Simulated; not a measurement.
Reaction (cleavage of the Si–Sn bond): `F[SiH2][SnH3]` + `C#CO` → `C#CO[SiH2]F` + `[SnH4]`

Gas-phase electronic energies from the program, PBE0-D4/def2-TZVP geometries. CCSD(T)/CBS adds triple-zeta CCSD(T) − MP2 to the extrapolated MP2 energy (def2 sets, frozen cores). This one scheme is used for every species. Functionals use def2-TZVPP. HSE06 is defined as in plane-wave codes. def2 core potentials past Kr. For Sn outer-core shells are correlated without core-valence functions, which leaves a few kJ/mol of doubt a bond. One conformer a species, not always the lowest.

`F[SiH2][SnH3]`:

```xyz
8

F     0.518   -0.240    2.299
Si   -0.486    0.308    1.170
Sn    0.444   -0.283   -1.149
H    -1.812   -0.320    1.404
H    -0.610    1.777    1.352
H     1.969    0.440   -1.396
H     0.603   -1.972   -1.328
H    -0.625    0.289   -2.353
```

`C#CO`:

Cartesian coordinates in Å:
```
C 0.097 -0.084 1.105
C 0.148 0.039 -0.085
O 0.278 0.189 -1.371
H 0.046 -0.195 2.161
H -0.569 0.051 -1.810
```

`C#CO[SiH2]F`:

Cartesian coordinates in Å:
```
C -0.296 -2.144 -0.750
C -0.415 -0.954 -0.691
O -0.552 0.332 -0.639
Si 0.233 1.248 0.512
F -0.222 2.730 0.199
H -0.200 -3.201 -0.814
H 1.690 1.128 0.327
H -0.239 0.860 1.855
```

`[SnH4]`:

Cartesian coordinates in Å:
```
Sn 0.000 0.000 0.000
H -0.806 0.939 -1.171
H 0.488 -1.478 -0.694
H -1.052 -0.305 1.305
H 1.370 0.844 0.560
```

(1) Is it downhill or uphill in electronic energy at CCSD(T)/CBS, and by how much? (Best estimate.)

(2) What do these levels give: PBE-D4, B97M-V, PBE0-D4, r2SCAN0-D4, r2SCAN, PBE0, HSE06, CAM-B3LYP, RPA@PBE/def2-TZVPP, HF/def2-TZVPP, SCS-MP2/def2-TZVPP, SCS-MP2/def2-QZVPP? (An estimate is asked.)

Largest T1 diagnostic among the species: 0.013.

## Answers

(1) The program gave: Downhill: ΔE = -0.92 eV.

(2) The calculation gave: PBE-D4 -0.72, B97M-V -1.02, PBE0-D4 -0.79, r2SCAN0-D4 -0.93, r2SCAN -0.91, PBE0 -0.79, HSE06 -0.79, CAM-B3LYP -1.00, RPA@PBE/def2-TZVPP -1.00, HF/def2-TZVPP -1.15, SCS-MP2/def2-TZVPP -1.06, SCS-MP2/def2-QZVPP -1.02 eV.

At CCSD(T), def2-SVP lies +0.04 eV from the extrapolated value and def2-TZVPP −0.07 eV. Leaving LDA and LC-ωPBE aside and taking each functional with its dispersion term where it has one, the values spread over 0.30 eV, from B97M-V to PBE-D4. LDA lies −0.07 eV from PBE without D4.

Wall times of runs on species here (5 to 8 atoms): PBE-D4/def2-TZVPP single point (4 runs), 0.5 to 14 s each on 2 to 4 threads; PBE0-D4/def2-TZVPP single point (4 runs), 0.45 to 11 s each on 2 to 4 threads; r2SCAN0-D4/def2-TZVPP single point (4 runs), 1 to 17 s each on 2 to 4 threads; PBE0-D4/def2-TZVP relaxation (4 runs), 2.6 s to 2.6 min each on 2 to 4 threads; MP2/def2-QZVPP single point (2 runs), 16 to 58 s each on 2 threads; PBE0-D4/def2-TZVP vibrational analysis (4 runs), 10 s to 4.3 min each on 2 to 4 threads. They ran on various AMD EPYC, Arm Neoverse and Intel Xeon processors. The hosts were shared, so the times are rough. The program was a development build.
